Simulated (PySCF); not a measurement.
Geometry (Å), X unknown:
```csv
atom,x,y,z
X1,0.02,-0.02,-2.56
P2,0.00,-0.01,-0.26
C3,1.27,-1.06,0.52
C4,0.27,1.63,0.50
C5,-1.56,-0.58,0.50
H6,1.20,-1.02,1.62
H7,2.27,-0.72,0.21
H8,1.15,-2.10,0.18
H9,1.23,2.03,0.17
H10,-0.52,2.32,0.17
H11,0.26,1.57,1.60
H12,-2.38,0.06,0.16
H13,-1.77,-1.61,0.16
H14,-1.50,-0.56,1.59
F15,0.03,-0.02,-4.52
```

Total charge 0, multiplicity 1, PBE0-D3(BJ)/def2-SVP geometry.

GIAO shieldings of the other atoms, PBE0, x2c-TZVPall-2c with free s on X and pcSseg-1 elsewhere, two-component X2C with screened spin–orbit coupling, gas phase (PySCF).

```csv
atoms,spin-free (ppm),with spin–orbit (ppm)
P2,376.6,391.6
F15,396.8,394.4
C3/C4/C5,166.2,167.1
H6/H7/H8/H9/H10/H11/H12/H13/H14,30.02,29.99
```

The difference holds spin–orbit coupling and the nuclei's own spin-dependent field terms, which count from fluorine on.

Question: What is X, and roughly what is its own shielding with spin–orbit coupling?

Answer: X is silver (Ag); σ = 4037 ppm at X1. The compound is Ag(PMe3)F (C[P](C)(C)->[Ag][F], C₃H₉AgFP).

Run times: of two timed runs behind this (inputs of 15 atoms), the shorter needed 65 s of wall time and the longer 3.9 min, on one thread of Arm Neoverse V2. The hosts were shared, so the times are rough.
